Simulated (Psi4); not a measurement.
I3Sn, charge +1, singlet, geometry from GFN2-xTB of the parent state (such geometries of metal compounds can be far from the true shape) (a state made from the parent by changing its charge) (core potentials on I, Sn); M06-2X/def2-TZVP run with Psi4.

Here is a job for Psi4.
```
memory 2 GB

molecule mol {
1 1
Sn   -0.011992   -0.009554    0.940128
I    -1.993565   -1.586267   -0.337265
I    -0.374094    2.527614   -0.274801
I     2.378972   -0.932333   -0.274846
}

set {
  basis def2-tzvp
  reference rks
}

energy('m06-2x')
print_variables()
```

What the program printed (banner, timings and long lists left out):

```
   => Loading Basis Set <=

    Name: DEF2-TZVP
    Role: ORBITAL
    Keyword: BASIS

    !!!  WARNING: ECP capability is in beta. Please check occupations closely.  !!!

         ---------------------------------------------------------
                                   SCF
               by Justin Turney, Rob Parrish, Andy Simmonett
                          and Daniel G. A. Smith
                              RKS Reference
         ---------------------------------------------------------

  ==> Geometry <==

    Molecular point group: c1
    Full point group: C1

    Geometry (in Angstrom), charge = 1, multiplicity = 1:

       Center              X                  Y                   Z               Mass
    ------------   -----------------  -----------------  -----------------  -----------------
         SN          -0.011987611580    -0.009550746556     0.939787782823   119.902201630000
         I           -1.993560611580    -1.586263746556    -0.337605217177   126.904471900000
         I           -0.374089611580     2.527617253444    -0.275141217177   126.904471900000
         I            2.378976388420    -0.932329746556    -0.275186217177   126.904471900000

  Running in c1 symmetry.

  Rotational constants: A =      0.01222  B =      0.01222  C =      0.00679 [cm^-1]
  Rotational constants: A =    366.26553  B =    366.26552  C =    203.69486 [MHz]
  Nuclear repulsion =  532.249248987003284

  Charge       = 1
  Multiplicity = 1
  Electrons    = 96
  Nalpha       = 48
  Nbeta        = 48

  ==> Algorithm <==

  SCF Algorithm Type is DF.
  DIIS enabled.
  MOM disabled.
  Fractional occupation disabled.
  Guess Type is SAD.
  Energy threshold   = 1.00e-06
  Density threshold  = 1.00e-06
  Integral threshold = 1.00e-12

  ==> Primary Basis <==

  Basis Set: DEF2-TZVP
    Blend: DEF2-TZVP
    Number of shells: 64
    Number of basis functions: 200
    Number of Cartesian functions: 236
    Spherical Harmonics?: true
    Max angular momentum: 3

  Core potential: DEF2-TZVP
    Number of shells: 16
    Number of ECP primitives: 105
    Number of ECP core electrons: 112
    Max angular momentum: 3

  ==> DFT Potential <==

   => LibXC <=

    Version 7.1.2
    S. Lehtola, C. Steigemann, M. J. T. Oliveira, and M. A. L. Marques,  SoftwareX 7, 1–5 (2018) (10.1016/j.softx.2017.11.002)

   => Composite Functional: M06-2X <=

    Hybrid M06-2X Meta-GGA XC Functional  (10.1007/s00214-007-0310-x)
    Y. Zhao and D. G. Truhlar,  Theor. Chem. Acc., 120, 215, 2008

    Deriv               =              1
    GGA                 =           TRUE
    Meta                =           TRUE

    Exchange Hybrid     =           TRUE
    MP2 Hybrid          =          FALSE

   => Exchange Functionals <=

    1.0000   XC_HYB_MGGA_X_M06_2X

   => Exact (HF) Exchange <=

    0.5400               HF

   => Correlation Functionals <=

    1.0000   XC_MGGA_C_M06_2X

   => LibXC Density Thresholds  <==

    XC_MGGA_C_M06_2X:  1.00E-12
    XC_HYB_MGGA_X_M06_2X:  1.00E-15

   => Molecular Quadrature <=

    Radial Scheme          =       TREUTLER
    Pruning Scheme         =           NONE
    Nuclear Scheme         =       TREUTLER

    Blocking Scheme        =         OCTREE
    BS radius alpha        =              1
    Pruning alpha          =              1
    Radial Points          =             75
    Spherical Points       =            302
    Total Points           =          84827
    Total Blocks           =            770
    Max Points             =            255
    Max Functions          =            176
    Weights Tolerance      =       1.00E-15

   => Loading Basis Set <=

    Name: (DEF2-TZVP AUX)
    Role: JKFIT
    Keyword: DF_BASIS_SCF

  ==> Integral Setup <==

  SCF_SUBTYPE=INCORE selected. In-core MEM_DF algorithm will be used.
  Using in-core AOs.

  ==> MemDFJK: Density-Fitted J/K Matrices <==

    J tasked:                   Yes
    K tasked:                   Yes
    wK tasked:                   No
    Algorithm:                 Core
    Schwarz Cutoff:           1E-12
    Mask sparsity (%):       9.9900
    Fitting Condition:        1E-10

   => Auxiliary Basis Set <=

  Basis Set: (DEF2-TZVP AUX)
    Blend: DEF2-UNIVERSAL-JKFIT
    Number of shells: 184
    Number of basis functions: 872
    Number of Cartesian functions: 1236
    Spherical Harmonics?: true
    Max angular momentum: 5

  Minimum eigenvalue in the overlap matrix is 3.8926636856E-03.
  Reciprocal condition number of the overlap matrix is 8.9360742040E-04.
    Using symmetric orthogonalization.

  ==> Pre-Iterations <==

  SCF Guess: Superposition of Atomic Densities via on-the-fly atomic UHF (no occupation information).

 WARNING: Atomic UHF is not converging! Try casting from a smaller basis or call Rob at CCMST.
   -------------------------
    Irrep   Nso     Nmo
   -------------------------
     A        200     200
   -------------------------
    Total     200     200
   -------------------------

  ==> Iterations <==

                           Total Energy        Delta E     RMS |[F,P]|

   @DF-RKS iter SAD: -1098.66337535363664   -1.09866e+03   0.00000e+00
   @DF-RKS iter   1: -1106.53636518084568   -7.87299e+00   5.68844e-03 ADIIS/DIIS
   @DF-RKS iter   2: -1106.68839999079273   -1.52035e-01   4.53632e-03 ADIIS/DIIS
   @DF-RKS iter   3: -1106.91877310512064   -2.30373e-01   6.67884e-04 ADIIS/DIIS
   @DF-RKS iter   4: -1106.92428394193075   -5.51084e-03   2.43950e-04 ADIIS/DIIS
   @DF-RKS iter   5: -1106.92530795052812   -1.02401e-03   9.82281e-05 DIIS
   @DF-RKS iter   6: -1106.92545243978748   -1.44489e-04   2.65897e-05 DIIS
   @DF-RKS iter   7: -1106.92546297219110   -1.05324e-05   6.16005e-06 DIIS
   @DF-RKS iter   8: -1106.92546398171862   -1.00953e-06   1.72390e-06 DIIS
   @DF-RKS iter   9: -1106.92546412626984   -1.44551e-07   5.13545e-07 DIIS
  Energy and wave function converged.

  ==> Post-Iterations <==

   Electrons on quadrature grid:
      Ntotal   =   95.9999810544 ; deviation = -1.895e-05

    Orbital Energies [Eh]
    ---------------------

    Doubly Occupied:

[...]
    Virtual:

[...]
    Final Occupation by Irrep:
              A
    DOCC [    48 ]
    NA   [    48 ]
    NB   [    48 ]

  @DF-RKS Final Energy: -1106.92546412626984

   => Energetics <=

    Nuclear Repulsion Energy =            532.2492489870032841
    One-Electron Energy =               -2975.1598763906558816
    Two-Electron Energy =                1376.7529766827385629
    DFT Exchange-Correlation Energy =     -40.7678134053558097
    Empirical Dispersion Energy =           0.0000000000000000
    VV10 Nonlocal Energy =                  0.0000000000000000
    Total Energy =                      -1106.9254641262698442

Computation Completed

Properties will be evaluated at   0.000000,   0.000000,   0.000000 [a0]

Properties computed using the SCF density matrix

 Multipole Moments:

 ------------------------------------------------------------------------------------
     Multipole            Electronic (a.u.)      Nuclear  (a.u.)        Total (a.u.)
 ------------------------------------------------------------------------------------

 L = 1.  Multiply by 2.5417464519 to convert [e a0] to [Debye]
 Dipole X            :         -0.0485559            0.0367111           -0.0118448
 Dipole Y            :         -0.0389147            0.0292484           -0.0096663
 Dipole Z            :          3.8504714           -2.8780247            0.9724467
 Magnitude           :                                                    0.9725669

 ------------------------------------------------------------------------------------

  Variable Map:
  ----------------------------------------------------------------------------
[...]
  Array Variable Map:
  ----------------------------------------------------------------------------
[...]
[...]
```
